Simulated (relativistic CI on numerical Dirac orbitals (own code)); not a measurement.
Method of calculation: Dirac-Coulomb-Breit CI, orbitals from a KLI potential per configuration, model QED (radiative potential, 1s self-energy scaled to tabulated hydrogen-like ionisation energies up to Z = 110 and extrapolated), unscaled Slater integrals (own radial code, finite nucleus).

The strongest absorption lines from the ground level of an ion, among the configurations computed and to levels below about 46500 eV (vacuum wavelength in Å, gf): 0.2737 (0.19), 0.3352 (0.066), 0.3375 (0.74), 0.3721 (0.12), 0.3737 (0.37), 0.3740 (0.067), 0.9409 (0.43), 0.9414 (0.83).

**Question.** Which ion is it?
A. Fl CVIII
B. Fl CX
C. Db CI
D. Cm XCII

**Answer.** B. Fl CX has 5 electrons and the ground level 2s²2p ²P°1/2; the strongest line goes to 2s2p² ²D3/2. The pattern of lines fixes the number of electrons, and along that sequence the line energies rise steadily with the charge (about as its square where n changes within one kind of shell, about linearly where n is kept but much faster in heavy ions where fine structure, which grows about as Z⁴, sets the gap, and irregularly where shells cross), which fixes Z. Configurations outside the model, such as inner-shell arrays, can give stronger lines. At this charge energies of transitions that change n are usually good to better than 1 %, and those within a shell (Δn = 0) to a few per cent.

LS names give the leading component of a level, which can be under half, so a name can repeat, a term be missing and a line seem to break the LS rules.

Cost: the calculation behind this took 0.41 s (wall time) on one thread (processor not recorded).
